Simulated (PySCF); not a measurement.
The aim was a calculation of C$_{5}$H$_{4}$N, charge -1, singlet, geometry from GFN2-xTB (in this run its highest filled SCF level lies above zero, so its values depend strongly on the basis, on diffuse functions most of all) with M06/3-21G run with PySCF.

Input for PySCF:
```python
from pyscf import gto, scf, dft

mol = gto.Mole()
mol.atom = '''
    N    -0.002571    0.000163    1.383954
    C     0.002860   -0.000181   -1.539953
    C     0.014409    1.124398    0.663539
    C    -0.016874   -1.124242    0.663746
    C    -0.014810   -1.159869   -0.712972
    C     0.017459    1.159701   -0.713185
    H     0.026070    2.042966    1.265087
    H    -0.030770   -2.042668    1.265462
    H    -0.027651   -2.146913   -1.192443
    H     0.032081    2.146632   -1.192837
'''
mol.basis = '3-21g'
mol.charge = -1
mol.spin = 0
mol.verbose = 4
mol.build()

mf = dft.RKS(mol)
mf.xc = 'm06'
mf.grids.level = 0
mf.kernel()
```

The log (banner, timings and long lists left out):

```
PySCF version 2.14.0

[INPUT] verbose = 4
[INPUT] num. atoms = 10
[INPUT] num. electrons = 42
[INPUT] charge = -1
[INPUT] spin (= nelec alpha-beta = 2S) = 0
[INPUT] symmetry False subgroup None
[INPUT] Mole.unit = angstrom
[INPUT] Symbol           X                Y                Z      unit          X                Y                Z       unit  Magmom
[INPUT]  1 N     -0.002571000000   0.000163000000   1.383954000000 AA   -0.004858485866   0.000308025358   2.615294028996 Bohr   0.0
[INPUT]  2 C      0.002860000000  -0.000181000000  -1.539953000000 AA    0.005404616716  -0.000342040429  -2.910089414702 Bohr   0.0
[INPUT]  3 C      0.014409000000   1.124398000000   0.663539000000 AA    0.027229063729   2.124804275009   1.253906982968 Bohr   0.0
[INPUT]  4 C     -0.016874000000  -1.124242000000   0.663746000000 AA   -0.031887238626  -2.124509477733   1.254298156276 Bohr   0.0
[INPUT]  5 C     -0.014810000000  -1.159869000000  -0.712972000000 AA   -0.027986843905  -2.191834750373  -1.347321814483 Bohr   0.0
[INPUT]  6 C      0.017459000000   1.159701000000  -0.713185000000 AA    0.032992728409   2.191517276384  -1.347724326148 Bohr   0.0
[INPUT]  7 H      0.026070000000   2.042966000000   1.265087000000 AA    0.049265160067   3.860646221798   2.390667953748 Bohr   0.0
[INPUT]  8 H     -0.030770000000  -2.042668000000   1.265462000000 AA   -0.058146872853  -3.860083083413   2.391376601044 Bohr   0.0
[INPUT]  9 H     -0.027651000000  -2.146913000000  -1.192443000000 AA   -0.052252817070  -4.057077583268  -2.253390689155 Bohr   0.0
[INPUT] 10 H      0.032081000000   2.146632000000  -1.192837000000 AA    0.060624303802   4.056546570227  -2.254135241248 Bohr   0.0

nuclear repulsion = 196.441811838295
number of shells = 38
number of NR pGTOs = 102
number of NR cGTOs = 62
basis = 3-21g
ecp = {}

******** <class 'pyscf.dft.rks.RKS'> ********
method = RKS
initial guess = minao
damping factor = 0
level_shift factor = 0
DIIS = <class 'pyscf.scf.diis.CDIIS'>
diis_start_cycle = 1
diis_space = 8
diis_damp = 0
SCF conv_tol = 1e-09
SCF conv_tol_grad = None
SCF max_cycles = 50
direct_scf = True
direct_scf_tol = 1e-13
XC library pyscf.dft.libxc version 7.1.2
    S. Lehtola, C. Steigemann, M. J. T. Oliveira, and M. A. L. Marques,  SoftwareX 7, 1–5 (2018)
XC functionals = m06
    Y. Zhao and D. G. Truhlar,  Theor. Chem. Acc. 120, 215 (2008)
    Y. Zhao and D. G. Truhlar,  Theor. Chem. Acc. 120, 215 (2008)
radial grids:
    Treutler-Ahlrichs [JCP 102, 346 (1995); DOI:10.1063/1.469408] (M4) radial grids

becke partition: Becke, JCP 88, 2547 (1988); DOI:10.1063/1.454033
pruning grids: <function nwchem_prune>
grids dens level: 0
symmetrized grids: False
atomic radii adjust function: <function treutler_atomic_radii_adjust>
small_rho_cutoff = 0
Set gradient conv threshold to 3.16228e-05
Initial guess from minao.
tot grids = 8976
init E= -247.058068439428
  HOMO = -0.234423687237364  LUMO = -0.0878440508712561  gap/eV = 3.98864
cycle= 1 E= -246.076010676658  delta_E= 0.982  |g|= 0.499  |ddm|= 3.69
  HOMO = 0.173972110051616  LUMO = 0.25892549229238  gap/eV = 2.31170
cycle= 2 E= -246.03847728419  delta_E= 0.0375  |g|= 0.621  |ddm|= 2.22
  HOMO = 0.0515936013280247  LUMO = 0.222677020084537  gap/eV = 4.65542
cycle= 3 E= -246.14571653718  delta_E= -0.107  |g|= 0.144  |ddm|= 1.38
  HOMO = 0.0553922678488221  LUMO = 0.211200707627595  gap/eV = 4.23976
cycle= 4 E= -246.150946977731  delta_E= -0.00523  |g|= 0.0481  |ddm|= 0.245
  HOMO = 0.0519973648664873  LUMO = 0.209576285316215  gap/eV = 4.28794
cycle= 5 E= -246.151398387978  delta_E= -0.000451  |g|= 0.0222  |ddm|= 0.0704
  HOMO = 0.0522388719250722  LUMO = 0.210933008064489  gap/eV = 4.31829
cycle= 6 E= -246.151503763638  delta_E= -0.000105  |g|= 0.00209  |ddm|= 0.0266
  HOMO = 0.0517138719855916  LUMO = 0.210578073221733  gap/eV = 4.32292
cycle= 7 E= -246.151505049392  delta_E= -1.29e-06  |g|= 0.000271  |ddm|= 0.00504
  HOMO = 0.0516932060014135  LUMO = 0.210522402980223  gap/eV = 4.32196
cycle= 8 E= -246.151505059041  delta_E= -9.65e-09  |g|= 0.000241  |ddm|= 0.000489
  HOMO = 0.0516649201649759  LUMO = 0.210524077017348  gap/eV = 4.32278
cycle= 9 E= -246.151505072758  delta_E= -1.37e-08  |g|= 1.81e-05  |ddm|= 0.000311
  HOMO = 0.0516608979817033  LUMO = 0.210523049474045  gap/eV = 4.32286
cycle= 10 E= -246.151505072897  delta_E= -1.38e-10  |g|= 4.62e-06  |ddm|= 5.63e-05
  HOMO = 0.0516605172333939  LUMO = 0.210523380499391  gap/eV = 4.32288
Extra cycle  E= -246.151505072895  delta_E= 2.27e-12  |g|= 5.34e-06  |ddm|= 1.11e-05
converged SCF energy = -246.151505072895
```

Problem. Diagnose this run.

Solution. grids.level = 0 is too coarse. The run ends without an error, but with the wrong result: -246.15151 Eh against -246.13155 Eh for the correct input (-12.52 kcal/mol). Signs: electrons on the grid 42.016 in place of 42.000. Mend: leave the default.
```diff
 mf.xc = 'm06'
-mf.grids.level = 0
 mf.kernel()
```
